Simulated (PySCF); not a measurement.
**U⁸³⁺: ionisation energy**

U⁸³⁺ [He] 2s2 2p5 [2p1/2^2 2p3/2^3, M_J = 3/2] → U⁸⁴⁺ [He] 2s2 2p4 [2p1/2^2 2p3/2^2, M_J = 2], as a difference of total energies. Computed with PySCF 2.14 in an uncontracted even-tempered set (16 s from 80 bohr⁻², ratio 2.4; 14 p from 100 bohr⁻², ratio 2.4; 5 d from 350 bohr⁻², ratio 2.6; 4 f from 530 bohr⁻², ratio 2.6), with the two-component X2C-1e Hamiltonian. Correlated levels: nothing frozen; the 26 highest virtual spinors dropped. "Screened" scales the spin-orbit matrix elements by Boettger's factors to mimic the two-electron term; Breit and QED terms are absent.

```
                    method  ionisation energy (eV)
           GHF (spin-free)                 26748.3
          GMP2 (spin-free)                 26750.2
 GHF (screened spin-orbit)                 25717.0
GMP2 (screened spin-orbit)                 25718.7
```

For this ion Breit and QED terms and the two-electron picture change, all absent here, outweigh the correlation shift from GHF to GMP2.

The spin-free rows relax to the high-spin LS determinant and lack the spin-orbit shift.

The labels give the starting determinants; with spin-orbit coupling the two ends relaxed to ⟨J²⟩ = 3.75, ⟨L²⟩ = 2.07, ⟨S²⟩ = 0.82 and ⟨J²⟩ = 6.00, ⟨L²⟩ = 3.36, ⟨S²⟩ = 1.39.

For comparison: 25680 ± 190 eV (theoretical estimate listed by NIST; NIST Atomic Spectra Database, ionization energies).
